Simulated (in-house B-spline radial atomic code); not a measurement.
The outermost shell (largest non-relativistic mean radius) with and without relativity; Dirac values are averaged over j. Computed with a B-spline radial code for spherical atoms: non-relativistic Hartree-Fock and Dirac-Hartree-Fock, averages of the configuration (point nuclei without relativity, finite nuclei with it).

| ion | configuration | outermost shell | radius non-relativistic (bohr) | radius Dirac (bohr) | radius change (%) | level non-relativistic (eV) | level Dirac (eV) | spin-orbit splitting (eV) |
| --- | --- | --- | --- | --- | --- | --- | --- | --- |
| At2+ | [Xe] 4f14 5d10 6s2 6p3 | 6p | 2.4455 | 2.3609 | -3.4597 | -26.802 | -27.466 | 3.9399 |
| Rn2+ | [Xe] 4f14 5d10 6s2 6p4 | 6p | 2.3275 | 2.2472 | -3.4505 | -28.838 | -29.581 | 4.701 |
| Fr2+ | [Xe] 4f14 5d10 6s2 6p5 | 6p | 2.2234 | 2.1466 | -3.4554 | -30.891 | -31.722 | 5.5314 |
| Ra2+ | [Xe] 4f14 5d10 6s2 6p6 | 6p | 2.1315 | 2.0576 | -3.469 | -32.964 | -33.892 | 6.4354 |
| Ac2+ | [Rn] 7s1 | ? | ? | ? | ? | ? | ? | ? |
| Th2+ | [Rn] 5f1 6d1 | ? | ? | ? | ? | ? | ? | ? |
| Pa2+ | [Rn] 5f2 6d1 | 6d | 2.7277 | 2.8606 | 4.8732 | -18.297 | -17.121 | 0.37607 |

Fill in the row of Ac2+.

outermost shell: 7s; radius non-relativistic (bohr): 4.2264; radius Dirac (bohr): 3.8486; radius change (%): -8.9403; level non-relativistic (eV): -15.155; level Dirac (eV): -16.677.

Fill in the row of Th2+.

outermost shell: 6d; radius non-relativistic (bohr): 2.7832; radius Dirac (bohr): 2.9299; radius change (%): 5.2708; level non-relativistic (eV): -18.012; level Dirac (eV): -16.791; spin-orbit splitting (eV): 0.34615.

Which member changes most?

Actinium (Ac2+): its 7s shell contracts by 8.9 %.

Time and hardware: 14 timed runs behind this took 0.11 to 2.6 s of wall time each (median 0.86 s), on one thread (processor not recorded).
